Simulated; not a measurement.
Reaction (formal exchange of groups at a B–Br bond): `CB([SiH3])Br` + `BS` → `CB([SiH3])BS` + HBr

Isolated molecules relaxed with PBE0-D4/def2-TZVP; ΔE leaves out vibrations. CBS: MP2 limit from def2 TZ/QZ plus the TZ coupled-cluster correction, frozen cores. This one scheme is used for every species. Functionals use def2-TZVPP. B3LYP here is the variant with VWN-RPA as its local correlation; programs differ in this. For Br outer-core shells are correlated without core-valence functions, which leaves a few kJ/mol of doubt a bond. Scalar relativity is left out up to krypton. One conformer a species, not always the lowest.

CCSD(T)/CBS gives +98.4 kJ/mol.

(1) Another level gave +98.6 kJ/mol. Which?
A. B3LYP/def2-TZVPP
B. B2PLYP/def2-TZVPP
C. HF/def2-TZVPP
D. PBE/def2-TZVPP

Largest T1 diagnostic among the species: 0.015.

## Answers

(1) B. B2PLYP 98.6, HF/def2-TZVPP 106.0, B3LYP 93.8, PBE 87.4 kJ/mol.

From PBE to PBE0 (25 % exact exchange), in def2-TZVPP and without D4, ΔE moves by +3.4 kJ/mol. The D4 term adds −3.6 kJ/mol with B3LYP and −2.6 kJ/mol with PBE0; it sums over pairs of atoms, weighted by their polarisabilities, and B3LYP, whose exchange is more repulsive, gets the larger term.

CCSD(T)/CBS has its own doubt, a few kJ/mol and more with outer-core shells, so smaller differences from it don't rank the levels.

Wall times of runs on species here (2 to 13 atoms): PBE0-D4/def2-TZVPP single point (4 runs), 0.5 to 4.1 s each; PBE0-D4/def2-TZVP relaxation (4 runs), 2.5 s to 2 min each. They ran on 2 to 4 threads of various AMD EPYC and Arm Neoverse processors. The hosts were shared with other jobs. The program was a development build.
